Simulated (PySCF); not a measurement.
C₄H₁₂N₂Si₂.
Cartesian coordinates in Å at the GFN2-xTB level; atoms count from 1:
```
atom  x, y, z in Å
C1    -2.627   -1.462   -0.034
C2    -1.311   -1.394   -0.182
N3    -0.557   -0.243   -0.203
Si4   -1.214    1.354   -0.058
C5     0.426    2.308   -0.228
N6     1.499    1.347   -0.066
Si7    1.185   -0.296   -0.421
C8     2.061   -1.434    0.810
H9    -3.135   -2.409   -0.032
H10   -3.228   -0.578    0.088
H11   -0.733   -2.301   -0.302
H12   -2.127    1.675   -1.160
H13   -1.838    1.569    1.252
H14    0.522    3.090    0.528
H15    0.485    2.807   -1.203
H16    2.422    1.739   -0.163
H17    1.434   -0.740   -1.809
H18    1.834   -1.170    1.839
H19    1.763   -2.466    0.659
H20    3.136   -1.385    0.680
```

Computed at PBE0/pcSseg-1 (PySCF, non-relativistic), with Q(14N) = 0.02044 b: N3, 14N (I = 1): χzz = -2.924 MHz, η = 0.660; N6, 14N (I = 1): χzz = -5.179 MHz, η = 0.445.

Task: Find the zero-field quadrupole resonance frequencies of 14N at N3.

Result: From ν± = (3/4)|χ|(1 ± η/3) and ν0 = |χ|η/2: ν+ 2.676 MHz, ν− 1.711 MHz, ν0 0.965 MHz (nitrogen bridging silicon atoms).

Task: Find the zero-field quadrupole resonance frequencies of 14N at N6.

Result: From ν± = (3/4)|χ|(1 ± η/3) and ν0 = |χ|η/2: ν+ 4.460 MHz, ν− 3.308 MHz, ν0 1.151 MHz (silicon-bound nitrogen).

In a crystal, neighbours and librations shift these lines. Geometry: GFN2-xTB, one conformer, isolated molecule. GFN2-xTB bond lengths can be off by several hundredths of an ångström, more for odd bonds, and the gradients follow them. The basis is small and wasn't made for field gradients, so the couplings can be 20 % off.

Time and hardware: the PBE0/pcSseg-1 NMR shielding run behind this (20 atoms in its input) took 74 s of wall time on one thread of Arm Neoverse N1, with a peak memory of 1 GiB. The host was shared with other jobs.
